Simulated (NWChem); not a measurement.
|  | SMILES | formula | geometry optimised at |
|---|---|---|---|
| A | [TeH]N | NH3Te | PBE0/def2-SVP |
| B | [OH2]->[Au][Cl] | AuH2OCl | PBE0/def2-SVP |
| C | [Br][BiH2] | BiH2Br | PBE0/def2-SVP |
| D | [SiH2](Br)N | SiNH4Br | B3LYP/6-31G* (spherical d) |

Question: Rank by vertical ionisation energy (ΔSCF), lowest first, as NWChem gives it at B3LYP/def2-SVP; def2 core potentials past Kr. Flexible species stand in one conformer each, which need not be the lowest.

Answer: A (8.64 eV), B (9.39 eV), C (9.61 eV), D (9.90 eV)
